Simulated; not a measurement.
Two structures of C$_{2}$HCl$_{2}$F$_{3}$, closed shell, reached by relaxing down either side of one saddle point (PBE0-D4/def2-TZVP). Energies are electronic, without zero-point energy. Program: an electronic-structure code. Basis: def2-TZVPP and def2-QZVPP. Cores are frozen in the correlated methods. Extrapolation: Hartree–Fock as exp(−7.88 √X), correlation as X^−2.97. First:

```tsv
atom	x (Å)	y (Å)	z (Å)
Cl1	-0.2124	-2.0460	0.4626
C2	-0.2319	-0.5336	-0.4412
Cl3	0.8473	-0.6017	-1.8201
F4	-1.4844	-0.3014	-0.8667
C5	0.1497	0.6153	0.5098
F6	0.0809	1.7782	-0.1568
F7	1.4001	0.4519	0.9601
H8	-0.5491	0.6374	1.3524
```

Second:

```
atom    x (Å)    y (Å)    z (Å)
 Cl1  -0.7256  -1.9336   2.0822
  C2   0.0444   0.1386  -0.9946
 Cl3   1.1337  -1.0231  -1.5668
  F4  -1.1234   0.1927  -1.6154
  C5   0.3113   0.9789  -0.0015
  F6  -0.5347   1.8798   0.4203
  F7   1.4396   0.9989   0.6523
  H8  -0.5452  -1.2322   1.0235
```

Question: Which bonds change from the first to the second?

Answer: C₂HCl₂F₃ (FC(F)C(F)(Cl)Cl) → C₂ClF₃ (FC(F)=C(F)Cl) + HCl; bonds formed: Cl1–H8; bonds broken: Cl1–C2, C5–H8.

Question: Give the saddle point's structure and its height above each. (To be estimated.)

Answer: Computed: 320.1 kJ/mol above the first and 200.7 kJ/mol above the second (CCSD(T) at an estimated basis limit (MP2 extrapolated from triple and quadruple zeta, plus CCSD(T) − MP2 in triple zeta)).
```xyz
8
angstrom
Cl -0.8448 -1.8875 1.2460
C -0.0331 -0.1209 -0.8435
Cl 1.1200 -1.0447 -1.5621
F -1.1864 -0.0693 -1.3816
C 0.2014 0.6453 0.3800
F -0.5821 1.7244 0.4667
F 1.4831 0.9752 0.5616
H -0.1580 -0.2226 1.1328
```

The T1 diagnostic stays at or below 0.027. The T1 diagnostic is large here, which may signal multireference character or strong orbital relaxation, so CCSD(T) is less sure.

For scale, one of the runs: CCSD(T)/def2-TZVPP, 253 basis functions (an equivalent command: `dft run in.yaml --threads 8`). Hardware: 8 CPU threads, shared host. Wall time 53 s; peak host memory 6.5 GiB.
